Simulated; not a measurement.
Input (CCSD(T)/cc-pVTZ):

Input:
```yaml
crystal:
  periodic: [false, false, false]
  atoms:
    - {symbol: C, position_ang: [2.87588052, 0.80419199, 0.50394934]}
    - {symbol: C, position_ang: [1.55032907, 0.08709498, 0.75149794]}
    - {symbol: C, position_ang: [0.56890035, 0.26316314, -0.35319606]}
    - {symbol: C, position_ang: [-0.86266990, -0.18455602, -0.27152673]}
    - {symbol: C, position_ang: [-1.67589682, 0.85076285, 0.54036564]}
    - {symbol: C, position_ang: [-0.98192544, -1.55530385, 0.41479937]}
    - {symbol: C, position_ang: [-1.45013675, -0.27530599, -1.68692619]}
    - {symbol: H, position_ang: [2.72317666, 1.88012397, 0.39615580]}
    - {symbol: H, position_ang: [3.34766319, 0.44212658, -0.41200524]}
    - {symbol: H, position_ang: [3.57428367, 0.64469461, 1.32704134]}
    - {symbol: H, position_ang: [1.11853288, 0.43997247, 1.70077161]}
    - {symbol: H, position_ang: [1.74305212, -0.98129950, 0.92030046]}
    - {symbol: H, position_ang: [0.84293607, 0.90883670, -1.18134418]}
    - {symbol: H, position_ang: [-2.72360279, 0.54598407, 0.61028668]}
    - {symbol: H, position_ang: [-1.63784233, 1.83284472, 0.06576872]}
    - {symbol: H, position_ang: [-1.28520918, 0.94872834, 1.55470107]}
    - {symbol: H, position_ang: [-0.41196681, -2.31364045, -0.12562399]}
    - {symbol: H, position_ang: [-0.61458425, -1.52356683, 1.44156423]}
    - {symbol: H, position_ang: [-2.02613151, -1.87363948, 0.44531911]}
    - {symbol: H, position_ang: [-1.38059745, 0.68687506, -2.19917387]}
    - {symbol: H, position_ang: [-0.91335774, -1.01480414, -2.28421283]}
    - {symbol: H, position_ang: [-2.50323858, -0.56351845, -1.65332869]}
basis:
  gaussian:
    orbitals: cc-pVTZ
magnetization: {spin_polarized: true, initial_magnetization: 1}
correlation: {method: ccsd_t, electrons: outside_noble_gas}
```

Output:

```
Functional definition: HF
integrals: 12.15 GiB planned
2342 factors; integrals over basis functions are off by at most 1.1e-3 eV
3.41 GiB of device memory are held for the factors and their scratch space
mean field: 3.31 GiB planned
mean field evaluation 1: about -7445.9647 eV, gradient 3.2e1 eV
mean field evaluation 2: about -7445.9629 eV, gradient 3.2e1 eV
mean field evaluation 4: about -7452.1526 eV, gradient 3.9e0 eV
mean field evaluation 8: about -7452.2824 eV, gradient 1.9e-1 eV
mean field evaluation 16: about -7452.2784 eV, gradient 1.0e0 eV
mean field -7452.28307042 eV, -273.8663514992 hartree, gradient 1.5e-6 eV, S^2 0.764414; 0 other end points of the search recorded, 0 dependent functions left out
7 core orbitals not correlated
reference -7452.28307042 eV, -273.8663514992 hartree; 22, 21 occupied and 391, 392 virtual orbitals, 2342 factors
second order -32.93510728 eV of doubles, -0.00000000 eV of singles
coupled cluster: 50.12 GiB planned
cycle   1  -34.19838134 eV  change    -1.3e0 eV  update   1.1e-1
cycle   2  -34.99680934 eV  change   -8.0e-1 eV  update   3.1e-2
cycle   3  -35.13006631 eV  change   -1.3e-1 eV  update   1.4e-2
cycle   4  -35.12720384 eV  change    2.9e-3 eV  update   4.2e-3
cycle   5  -35.12740647 eV  change   -2.0e-4 eV  update   2.0e-3
cycle   6  -35.12754814 eV  change   -1.4e-4 eV  update   7.1e-4
cycle   7  -35.12747740 eV  change    7.1e-5 eV  update   2.4e-4
cycle   8  -35.12751937 eV  change   -4.2e-5 eV  update   8.5e-5
cycle   9  -35.12750530 eV  change    1.4e-5 eV  update   3.0e-5
perturbative correction -1.39299402 eV, -0.0511915860 hartree
Total energy: -7488.80356975 eV, -275.2084550949 hartree
```

It need not be the lowest isomer of its formula.
